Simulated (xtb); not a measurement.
Cl₂Sr, triplet, at a GFN2-xTB geometry (such geometries of metal compounds can be far from the true shape) (a higher spin typed on purpose: for a closed-shell molecule this is an excited state).

The xtb input:
```
$ xtb mol.xyz --gfn 2 --uhf 2 --json

# file mol.xyz
3

Sr     0.50354995    -0.98029751     0.16357802
Cl     0.31464289     1.39392006    -1.09624314
Cl    -1.44022513     0.79733320     0.73059816
```

Q: What does this run give for the partial charges in atom order, total energy, dipole moment?

A: 
```yaml
partial_charges_in_atom_order: Sr1 0.49, Cl2 -0.25, Cl3 -0.25
total_energy: -9.6124 Eh
dipole_moment: 3.46 D
```
